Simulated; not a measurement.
The numbers below are computed, except where a source is named.
All-electron atom: the potassium ion K4+ in [Ne] 3s2 3p3.

Level of theory: scalar-relativistic Kohn-Sham, r2SCAN, spin-polarised, spherical densities, finite nucleus; open shells are filled with parallel spins first; meta-GGA in the generalised Kohn-Sham scheme; Fermi nuclear charge, rms radius 3.4349 fm (a radial shooting solver on a logarithmic mesh with Libxc functionals).

Energy parts (hartree):
total: -597.04069
kinetic: 600.78999
electron-nucleus: -1387.40707
Hartree: 221.46219
exchange-correlation: -31.88580

Orbitals (lengths in bohr, moments of r in powers of bohr; r(max) is where P^2 peaks):
1s up: occ. 1; eigenvalue (hartree) -132.4930; <r> 0.08106; r(max) 0.05303
1s down: occ. 1; eigenvalue (hartree) -132.4442; <r> 0.08103; r(max) 0.05303
2s up: occ. 1; eigenvalue (hartree) -15.54369; <r> 0.3854; r(max) 0.3170
2s down: occ. 1; eigenvalue (hartree) -15.51868; <r> 0.3853; r(max) 0.3175
2p up: occ. 3; eigenvalue (hartree) -12.78916; <r> 0.3487; r(max) 0.2620
2p down: occ. 3; eigenvalue (hartree) -12.73643; <r> 0.3488; r(max) 0.2627
3s up: occ. 1; eigenvalue (hartree) -3.43199; <r> 1.167; r(max) 1.035
3s down: occ. 1; eigenvalue (hartree) -3.16963; <r> 1.181; r(max) 1.038
3p up: occ. 3; eigenvalue (hartree) -2.72955; <r> 1.234; r(max) 1.079
3p down: occ. 0; eigenvalue (hartree) -2.48073; <r> 1.254; r(max) 1.082

The highest occupied level is 3p up at -74.275 eV. The electron density at the nucleus is 5217 e/bohr^3 (large components only). Spin moment in Bohr magnetons: 3. The spin density at the nucleus is 0.337 e/bohr^3 (1s -1.140, 2s 0.816, 3s 0.661). For comparison, the ionisation energy in NIST's Atomic Spectra Database is 82.7 eV (semi-empirical). In exact Kohn-Sham theory the highest level is minus the ionisation energy, but local and semilocal functionals leave it too shallow, through self-interaction and a potential that decays too fast; potentials with the right tail come closer. Summed over all electrons, <r^2> = 9.694 bohr^2, which gives a Langevin (diamagnetic) susceptibility term of -7.68 x 10^-6 cm^3/mol.

The calculation behind this took 0.15 s of wall time on one thread (processor not recorded).
